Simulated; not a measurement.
Species: the protactinium ion Pa4+. Configuration: [Hg] 5f1 6p5.5 7s0.5 (fractional occupations, a model configuration).

All-electron calculation, scalar-relativistic Kohn-Sham, PBE, spin-polarised, spherical densities, finite nucleus; open shells are filled with parallel spins first (spin-orbit coupling, left out, can overturn this in heavy ions); Fermi nuclear charge, rms radius 5.6995 fm. Program: a radial shooting solver on a logarithmic mesh with Libxc functionals.

Energy parts (eV):
| part | energy |
|---|---|
| total | -739813.14 |
| kinetic | 865118.80 |
| electron-nucleus | -1864880.69 |
| Hartree | 272497.23 |
| exchange-correlation | -12548.49 |

Orbitals (lengths in bohr, moments of r in powers of bohr; r(90%) holds 90 % of the orbital's charge):
| orbital | occ. | eigenvalue (eV) | <r^2> | r(90%) | <1/r> | <r> |
|---|---|---|---|---|---|---|
| 1s up | 1 | -112929.1 | 0.0002701 | 0.0257 | 120.2 | 0.01388 |
| 1s down | 1 | -112929.1 | 0.0002701 | 0.0257 | 120.2 | 0.01388 |
| 2s up | 1 | -21062.41 | 0.004041 | 0.0910 | 28.33 | 0.05827 |
| 2s down | 1 | -21062.40 | 0.004041 | 0.0910 | 28.33 | 0.05827 |
| 2p up | 3 | -17582.35 | 0.003591 | 0.0885 | 23.82 | 0.05412 |
| 2p down | 3 | -17582.33 | 0.003591 | 0.0885 | 23.82 | 0.05412 |
| 3s up | 1 | -5328.374 | 0.02588 | 0.221 | 10.46 | 0.1503 |
| 3s down | 1 | -5328.264 | 0.02588 | 0.221 | 10.46 | 0.1503 |
| 3p up | 3 | -4358.926 | 0.02762 | 0.231 | 9.182 | 0.1543 |
| 3p down | 3 | -4358.812 | 0.02762 | 0.231 | 9.182 | 0.1543 |
| 3d up | 5 | -3500.562 | 0.02299 | 0.217 | 8.530 | 0.1403 |
| 3d down | 5 | -3500.471 | 0.02299 | 0.217 | 8.530 | 0.1403 |
| 4s up | 1 | -1377.924 | 0.1199 | 0.466 | 4.559 | 0.3260 |
| 4s down | 1 | -1377.834 | 0.1199 | 0.466 | 4.559 | 0.3260 |
| 4p up | 3 | -1060.873 | 0.1395 | 0.506 | 4.023 | 0.3506 |
| 4p down | 3 | -1060.792 | 0.1395 | 0.506 | 4.023 | 0.3506 |
| 4d up | 5 | -735.9542 | 0.1526 | 0.539 | 3.634 | 0.3642 |
| 4d down | 5 | -735.8660 | 0.1526 | 0.539 | 3.634 | 0.3642 |
| 4f up | 7 | -389.8305 | 0.1538 | 0.562 | 3.287 | 0.3622 |
| 4f down | 7 | -389.7071 | 0.1538 | 0.562 | 3.288 | 0.3621 |
| 5s up | 1 | -334.9373 | 0.5195 | 0.962 | 2.045 | 0.6820 |
| 5s down | 1 | -334.5518 | 0.5190 | 0.962 | 2.046 | 0.6816 |
| 5p up | 3 | -237.5575 | 0.6599 | 1.09 | 1.767 | 0.7671 |
| 5p down | 3 | -237.0544 | 0.6587 | 1.09 | 1.769 | 0.7664 |
| 5d up | 5 | -133.4579 | 0.9241 | 1.31 | 1.463 | 0.9025 |
| 5d down | 5 | -132.7796 | 0.9209 | 1.31 | 1.466 | 0.9010 |
| 5f up | 1 | -40.4702 | 2.220 | 2.14 | 0.9502 | 1.369 |
| 5f down | 0 | -39.5009 | 2.214 | 2.14 | 0.9531 | 1.367 |
| 6s up | 1 | -83.7734 | 2.412 | 2.08 | 0.8941 | 1.472 |
| 6s down | 1 | -82.6878 | 2.412 | 2.08 | 0.8944 | 1.472 |
| 6p up | 3 | -58.8595 | 3.426 | 2.49 | 0.7369 | 1.753 |
| 6p down | 2.5 | -57.7954 | 3.435 | 2.49 | 0.7359 | 1.755 |
| 7s up | 0.5 | -31.1001 | 10.44 | 4.29 | 0.4186 | 3.070 |
| 7s down | 0 | -30.2517 | 10.35 | 4.26 | 0.4196 | 3.060 |

The highest occupied level is 7s up at -31.100 eV. The configuration is held as typed, so some empty levels lie below it. The density falls to 0.001 e/bohr^3 at r = 3.83 bohr.

Time and hardware: the calculation behind this took 0.31 s on one thread (processor not recorded).
